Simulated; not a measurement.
Reactions of C3H10AlN (`CC[N](C)[AlH2]`).

Program: an electronic-structure code. Geometries: PBE0-D4/def2-TZVP. ΔE: electronic, gas phase. CCSD(T)/CBS is the MP2 limit (def2-TZVPP, def2-QZVPP) plus CCSD(T) − MP2 in def2-TZVPP, frozen cores. This one scheme is used for every species. Functionals use def2-TZVPP. Triplets are unrestricted, without spin–orbit coupling. Elements past krypton have def2 core potentials. For Ga, Sn outer-core shells are correlated without core-valence functions, which leaves a few kJ/mol of doubt a bond. Scalar relativity is left out up to krypton. One conformer a species, not always the lowest. Close contacts that the SMILES don't draw, and that count in the energies: H···Al 2.01 Å in `B[CH](B)[AlH2]`.

```csv
reaction,PBE-D4 (eV),B2PLYP (eV),PBE0-D4 (eV)
`CC[N](C)[AlH2]` + `N=[C](O)[AlH2]` → `[CH3][AlH][C](=N)O` + `CC[NH][AlH2]`,-0.82,-0.86,-0.82
`CC[N](C)[AlH2]` + `[OH][AlH2]` → `[AlH2][O][AlH2]` + `CCNC`,-0.62,-0.79,-0.68
`CC[N](C)[AlH2]` → `CC(C)[NH][AlH2]`,-0.41,-0.46,-0.44
`CC[N](C)[AlH2]` → `C[CH2][AlH][CH2]N`,0.64,0.71,0.65
`CC[N](C)[AlH2]` + `BCB` → `B[CH](B)[AlH2]` + `CCNC`,0.00,0.22,0.03
`CC[N](C)[AlH2]` + `CCCO` → `CCCOCC` + `C[NH][AlH2]`,0.07,0.00,0.06
`CC[N](C)[AlH2]` + `[SH][SnH3]` → `[AlH2][S][SnH3]` + `CCNC`,-0.38,-0.37,-0.43
`CC[N](C)[AlH2]` + CH₃SH → `C[S][AlH2]` + `CCNC`,-0.26,-0.23,-0.28
`CC[N](C)[AlH2]` + `[CH3][Ga]([NH2])[OH]` → `C[O][Ga]([CH3])[NH2]` + `C[N](C)[AlH2]`,0.61,0.58,0.63
`CC[N](C)[AlH2]` → `C[N](C)[AlH2]` + `[CH2]` (triplet),4.60,4.41,4.51
```

Q: Give the CCSD(T)/CBS values in the same order. (Estimate.)

A: Computed: -0.84, -0.72, -0.48, 0.69, 0.14, 0.06, -0.41, -0.23, 0.66, 4.54 eV.

Largest T1 diagnostic: 0.015, for `N=[C](O)[AlH2]`.

Wall-clock times of runs on species here (3 to 18 atoms): PBE-D4/def2-TZVPP single point (22 runs), 0.4 to 15 s each on 2 to 4 threads, plus one NVIDIA H100 GPU for 2 of the runs; PBE0-D4/def2-TZVP vibrational analysis (20 runs), 1.9 s to 5.2 min each on 2 to 4 threads, plus one NVIDIA H100 GPU for one of the runs. They ran on various AMD EPYC, Arm Neoverse and Intel Xeon processors (where recorded). Some hosts and some GPUs were shared with other jobs. The program was a development build.
